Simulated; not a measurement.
Reaction R1 + R2 → P1 + P2, each structure at its B3LYP-D3(BJ)/def2-SVP stationary point, reached from a drawn start (curvature not checked).
R1: C8H20O4Si (SMILES CCO[Si](OCC)(OCC)OCC), charge 0, multiplicity 1.
R2: O atom, charge 0, multiplicity 3.
P1: C8H19O4Si (SMILES C[CH]O[Si](OCC)(OCC)OCC), charge 0, multiplicity 2.
P2: OH (SMILES [OH]), charge 0, multiplicity 2.

P less R. No zero-point or thermal terms; singlets are restricted closed shells; open shells are unrestricted; no spin–orbit coupling. One arrangement of each flexible species, with no search for the lowest.

Frozen-core correlation throughout.

Codes used: unnamed code (Gaussian basis) for Hartree–Fock, density functionals and correlated methods. All values are computed, each at the level named.

PBE/def2-TZVPP gives -52.3 kJ/mol for the reaction energy.

**Question.** How do the other levels lie against it? Give each less PBE: r2SCAN/def2-TZVPP, B3LYP/def2-TZVPP, wB97M-V/def2-TZVPP, MP2/cc-pV(T+d)Z.

**Answer.** r2SCAN/def2-TZVPP 5.5; B3LYP/def2-TZVPP 15.0; wB97M-V/def2-TZVPP 34.2; MP2/cc-pV(T+d)Z 50.4 kJ/mol. 4 of 4 lie above PBE; the widest gap is to MP2/cc-pV(T+d)Z.

The program is a first-principles code.
